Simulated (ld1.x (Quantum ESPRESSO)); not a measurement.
**strontium (Sr): TM pseudisation with PBE, scalar-relativistic reference atom.**

ld1.x (Quantum ESPRESSO) 7.5 was run on this input:

```
&input
   title='Sr', zed=38., rel=1, dft='PBE', iswitch=3,
   config='[Kr] 4d0 5s1.5 5p0.5',
   nld=3, rlderiv=3.50, eminld=-4.0, emaxld=5.0, deld=0.02
 /
 &inputp
   pseudotype=2, tm=.true., lloc=-2, rcloc=2.55,
   nlcc=.true., new_core_ps=.true., rcore=2.55,
   file_pseudopw='Sr.UPF', file_wfcaegen='ae.wfc', file_wfcncgen='nc.wfc', file_beta='beta', file_chi='chi'
 /
3
5S  1  0   1.50   0.00  3.00  3.00  0.0
4P  2  1   6.00   0.00  2.65  2.65  0.0
4D  3  2   0.00   0.00  3.20  3.20  0.0
 &test
   configts(1)='4p6 4d0 5s1.5 5p0.5'
 /
```

Command:

```bash
ld1.x < Sr.in > Sr.out
```

Output (shortened: banner, matrices, multipoles, cross overlaps and the repeated all-electron block are left out):

```
Program LD1 v.7.5
     --------------------------- All-electron run ----------------------------

     Sr
     scalar relativistic calculation

     atomic number is 38.00
     dft =PBE   lsd =0 sic =0 latt =0  beta=0.20 tr2=1.0E-14
     Exchange-correlation= PBE
                           (   1   4   3   4   0   0   0)
     mesh =1221 r(mesh) = 100.72700 a.u. xmin = -7.00 dx = 0.01250
     1 Ry =  13.60569312 eV, c = 137.03599908

     n l     nl                  e(Ry)          e(Ha)          e(eV)
     1 0     1S 1( 2.00)     -1171.4294      -585.7147    -15938.1087
     2 0     2S 1( 2.00)      -158.6629       -79.3315     -2158.7190
     2 1     2P 1( 6.00)      -140.9838       -70.4919     -1918.1820
     3 0     3S 1( 2.00)       -24.5831       -12.2915      -334.4701
     3 1     3P 1( 6.00)       -18.8777        -9.4388      -256.8438
     4 0     4S 1( 2.00)        -3.0558        -1.5279       -41.5767
     4 1     4P 1( 6.00)        -1.7261        -0.8631       -23.4853
     3 2     3D 1(10.00)        -9.4597        -4.7298      -128.7053
     4 2     4D 1( 0.00)        -0.1277        -0.0639        -1.7376
     5 0     5S 1( 1.50)        -0.2844        -0.1422        -3.8694
     5 1     5P 1( 0.50)        -0.1153        -0.0577        -1.5693

     final scf error:  6.4E-15 reached in  33 iterations

     Etot =   -6358.906817 Ry,   -3179.453409 Ha,  -86517.334755 eV

     Ekin =    6520.972107 Ry,    3260.486053 Ha,   88722.345348 eV
     Encl =  -15312.342818 Ry,   -7656.171409 Ha, -208335.037376 eV
     Eh   =    2642.268021 Ry,    1321.134011 Ha,   35949.887842 eV
     Exc  =    -209.804127 Ry,    -104.902064 Ha,   -2854.530570 eV

     normalization and overlap integrals

     s(1S/1S) =  1.000000  <r> =   0.0392  <r2> =    0.0021  r(max) =   0.0257
     s(2S/2S) =  1.000000  <r> =   0.1725  <r2> =    0.0351  r(max) =   0.1459
     s(2P/2P) =  1.000000  <r> =   0.1504  <r2> =    0.0277  r(max) =   0.1165
     s(3S/3S) =  1.000000  <r> =   0.4920  <r2> =    0.2779  r(max) =   0.4382
     s(3P/3P) =  1.000000  <r> =   0.4985  <r2> =    0.2901  r(max) =   0.4328
     s(4S/4S) =  1.000000  <r> =   1.3565  <r2> =    2.0917  r(max) =   1.1911
     s(4P/4P) =  1.000000  <r> =   1.5651  <r2> =    2.8240  r(max) =   1.3330
     s(3D/3D) =  1.000000  <r> =   0.4983  <r2> =    0.3027  r(max) =   0.3772
     s(4D/4D) =  1.000000  <r> =   3.3638  <r2> =   14.6240  r(max) =   2.0646
     s(5S/5S) =  1.000000  <r> =   4.2877  <r2> =   20.9402  r(max) =   3.6690
     s(5P/5P) =  1.000000  <r> =   5.8068  <r2> =   38.8010  r(max) =   4.8303

     ------------------------ End of All-electron run ------------------------

     --------------------- Generating NC pseudopotential ---------------------

      Generating local potential from pseudized AE potential:
      Matching radius rcloc =   2.5500
      Enforcing V''(0)=0 (lloc=-2)

      Local pseudo, rcloc= 2.553 Estimated cut-off energy=     4.82 Ry

      Computing core charge for nlcc:

       r > 2.55 : true rho core
      Core charge pseudized with two Bessel functions
      Integrated core pseudo-charge :   1.76

      Wfc   5S  rcut= 2.967  Using Troullier-Martins method

      Wfc   4P  rcut= 2.618  Using Troullier-Martins method

      Wfc   4D  rcut= 3.198  Using Troullier-Martins method

     ------------------- End of pseudopotential generation -------------------

     Computing logarithmic derivative in   3.51199
     Computing logarithmic derivative in   3.51199
     Computing the partial wave expansion
     R is outside the sphere for l=    0 j= 0.00
     R is outside the sphere for l=    1 j= 0.00
     R is outside the sphere for l=    2 j= 0.00

     ---------------------- Testing the pseudopotential ----------------------

     Sr
     scalar relativistic calculation

     atomic number is 38.00   valence charge is  8.00
     dft =PBE   lsd =0 sic =0 latt =0  beta=0.20 tr2=1.0E-14
     mesh =1221 r(mesh) = 100.72700 xmin = -7.00 dx = 0.01250

     n l     nl             e AE (Ry)        e PS (Ry)    De AE-PS (Ry)
     2 1     4P   1( 6.00)       -1.72614       -1.72614        0.00000
     3 2     4D   1( 0.00)       -0.12771       -0.12771       -0.00000
     1 0     5S   1( 1.50)       -0.28439       -0.28439       -0.00000
     3 1     5P   1( 0.50)       -0.11534       -0.11298       -0.00236

     eps = 7.7E-15  iter = 10

     Etot =   -6358.906817 Ry,   -3179.453409 Ha,  -86517.334755 eV
     Etotps =   -37.883248 Ry,     -18.941624 Ha,    -515.427849 eV

     Ekin =      14.403223 Ry,       7.201611 Ha,     195.965831 eV
     Encl =     -62.500417 Ry,     -31.250209 Ha,    -850.361499 eV
     Ehrt =      27.515519 Ry,      13.757760 Ha,     374.367711 eV
     Ecxc =      -7.363213 Ry,      -3.681607 Ha,    -100.181620 eV
     (Ecc =      -0.813660 Ry,      -0.406830 Ha,     -11.070411 eV)
     Epseu=      -9.938360 Ry,      -4.969180 Ha,    -135.218272 eV

     ---------------------- End of pseudopotential test ----------------------
```

ld1.x takes every shell without a wave as core, so the model core holds the 5p electrons as well and exchange and correlation see them twice. This cancels in the reference configuration, but the file is broken for other ones, and its errors say nothing about a proper core correction.

Generation and configuration tests took about 3.3 s on one core of a shared server CPU.

Transferability test of the new file with ld1.x, input:

```
&input
   title='Sr', zed=38., rel=1, dft='PBE', iswitch=2,
   config='[Kr] 4d0 5s1.5 5p0.5'
 /
 &test
   file_pseudo='Sr.UPF', nconf=8,
   configts(1)='4p6 4d0 5s1.5 5p0.5',
   configts(2)='4p6 4d0 5s2 5p0',
   configts(3)='4p6 4d0 5s1 5p0',
   configts(4)='4p6 4d0 5s0 5p0',
   configts(5)='4p6 4d1 5s0 5p0',
   configts(6)='4p6 4d0 5s1 5p1',
   configts(7)='4p6 4d1 5s1 5p0',
   configts(8)='4p5 4d0 5s2 5p0'
 /
```

```bash
ld1.x < Sr.test.in > Sr.test.out
```

Pseudopotential blocks of its output, shortened (energy terms left out; the distinct warnings before each block abridged to one line each):

```
     ---------------------- Testing the pseudopotential ----------------------

     n l     nl             e AE (Ry)        e PS (Ry)    De AE-PS (Ry)
     2 1     4P   1( 6.00)       -1.72614       -1.72614        0.00000
     3 2     4D   1( 0.00)       -0.12771       -0.12771       -0.00000
     1 0     5S   1( 1.50)       -0.28439       -0.28439       -0.00000
     3 1     5P   1( 0.50)       -0.11534       -0.11298       -0.00236

     eps = 7.8E-15  iter = 10

     Etot =   -6358.906817 Ry,   -3179.453409 Ha,  -86517.334755 eV
     Etotps =   -37.883248 Ry,     -18.941624 Ha,    -515.427849 eV

     ---------------------- End of pseudopotential test ----------------------

          ---------------------- Testing the pseudopotential ----------------------

     n l     nl             e AE (Ry)        e PS (Ry)    De AE-PS (Ry)
     2 1     4P   1( 6.00)       -1.67738       -1.68058        0.00320
     3 2     4D   1( 0.00)       -0.09418       -0.09497        0.00079
     1 0     5S   1( 2.00)       -0.25916       -0.25945        0.00029
     3 1     5P   1( 0.00)       -0.09440       -0.09351       -0.00088

     eps = 2.9E-16  iter =  9

     Etot =   -6358.990249 Ry,   -3179.495124 Ha,  -86518.469900 eV
     Etotps =   -37.967605 Ry,     -18.983802 Ha,    -516.575580 eV
     dEtot_ae =      -0.083432 Ry
     dEtot_ps =      -0.084357 Ry,   Delta E=       0.000925 Ry

     ---------------------- End of pseudopotential test ----------------------

          ---------------------- Testing the pseudopotential ----------------------

     n l     nl             e AE (Ry)        e PS (Ry)    De AE-PS (Ry)
     2 1     4P   1( 6.00)       -2.13981       -2.13436       -0.00546  !
     3 2     4D   1( 0.00)       -0.49904       -0.49917        0.00013
     1 0     5S   1( 1.00)       -0.61357       -0.62001        0.00644  !
     3 1     5P   1( 0.00)       -0.39857       -0.40494        0.00638  !

     eps = 7.6E-15  iter =  9

     Etot =   -6358.557701 Ry,   -3179.278851 Ha,  -86512.584789 eV
     Etotps =   -37.531783 Ry,     -18.765892 Ha,    -510.645928 eV
     dEtot_ae =       0.349116 Ry
     dEtot_ps =       0.351465 Ry,   Delta E=      -0.002349 Ry

     ---------------------- End of pseudopotential test ----------------------

          ---------------------- Testing the pseudopotential ----------------------

     n l     nl             e AE (Ry)        e PS (Ry)    De AE-PS (Ry)
     2 1     4P   1( 6.00)       -2.68392       -2.67670       -0.00722  !
     3 2     4D   1( 0.00)       -0.97686       -0.98207        0.00521  !
     1 0     5S   1( 0.00)       -0.99935       -1.03297        0.03363  !
     3 1     5P   1( 0.00)       -0.72096       -0.76253        0.04156  !

     eps = 4.5E-16  iter =  7

     Etot =   -6357.748724 Ry,   -3178.874362 Ha,  -86501.578090 eV
     Etotps =   -36.711316 Ry,     -18.355658 Ha,    -499.482905 eV
     dEtot_ae =       1.158094 Ry
     dEtot_ps =       1.171932 Ry,   Delta E=      -0.013838 Ry

     ---------------------- End of pseudopotential test ----------------------

          ---------------------- Testing the pseudopotential ----------------------

     n l     nl             e AE (Ry)        e PS (Ry)    De AE-PS (Ry)
     2 1     4P   1( 6.00)       -1.99911       -1.99778       -0.00132
     3 2     4D   1( 1.00)       -0.40920       -0.41673        0.00753  !
     1 0     5S   1( 0.00)       -0.55275       -0.56610        0.01335  !
     3 1     5P   1( 0.00)       -0.35334       -0.36726        0.01392  !

     eps = 3.0E-15  iter =  9

     Etot =   -6358.428050 Ry,   -3179.214025 Ha,  -86510.820794 eV
     Etotps =   -37.396022 Ry,     -18.698011 Ha,    -508.798804 eV
     dEtot_ae =       0.478767 Ry
     dEtot_ps =       0.487226 Ry,   Delta E=      -0.008459 Ry

     ---------------------- End of pseudopotential test ----------------------

          ---------------------- Testing the pseudopotential ----------------------

     n l     nl             e AE (Ry)        e PS (Ry)    De AE-PS (Ry)
     2 1     4P   1( 6.00)       -1.77262       -1.76989       -0.00273
     3 2     4D   1( 0.00)       -0.15954       -0.15902       -0.00052
     1 0     5S   1( 1.00)       -0.30726       -0.30718       -0.00008
     3 1     5P   1( 1.00)       -0.13417       -0.13066       -0.00350

     eps = 9.8E-16  iter = 12

     Etot =   -6358.821266 Ry,   -3179.410633 Ha,  -86516.170764 eV
     Etotps =   -37.796260 Ry,     -18.898130 Ha,    -514.244308 eV
     dEtot_ae =       0.085552 Ry
     dEtot_ps =       0.086989 Ry,   Delta E=      -0.001437 Ry

     ---------------------- End of pseudopotential test ----------------------

          ---------------------- Testing the pseudopotential ----------------------

     n l     nl             e AE (Ry)        e PS (Ry)    De AE-PS (Ry)
     2 1     4P   1( 6.00)       -1.61214       -1.61077       -0.00137
     3 2     4D   1( 1.00)       -0.06696       -0.06808        0.00112
     1 0     5S   1( 1.00)       -0.24182       -0.24449        0.00267
     3 1     5P   1( 0.00)       -0.08957       -0.08980        0.00023

     eps = 6.5E-16  iter = 14

     Etot =   -6358.819402 Ry,   -3179.409701 Ha,  -86516.145411 eV
     Etotps =   -37.796145 Ry,     -18.898073 Ha,    -514.242756 eV
     dEtot_ae =       0.087415 Ry
     dEtot_ps =       0.087103 Ry,   Delta E=       0.000312 Ry

     ---------------------- End of pseudopotential test ----------------------

          Warning: n=2, l=1 expected 0 nodes, found 1
     ---------------------- Testing the pseudopotential ----------------------

     n l     nl             e AE (Ry)        e PS (Ry)    De AE-PS (Ry)
     2 1     4P   1( 5.00)       -2.50506       -2.38784       -0.11721  !
     3 2     4D   1( 0.00)       -0.72206       -0.64444       -0.07762  !
     1 0     5S   1( 2.00)       -0.73514       -0.70760       -0.02754  !
     3 1     5P   1( 0.00)       -0.48073       -0.45365       -0.02709  !

     eps = 7.5E-15  iter = 14

     Etot =   -6356.909588 Ry,   -3178.454794 Ha,  -86490.161059 eV
     Etotps =   -35.918295 Ry,     -17.959147 Ha,    -488.693292 eV
     dEtot_ae =       1.997230 Ry
     dEtot_ps =       1.964954 Ry,   Delta E=       0.032276 Ry

     ---------------------- End of pseudopotential test ----------------------
```
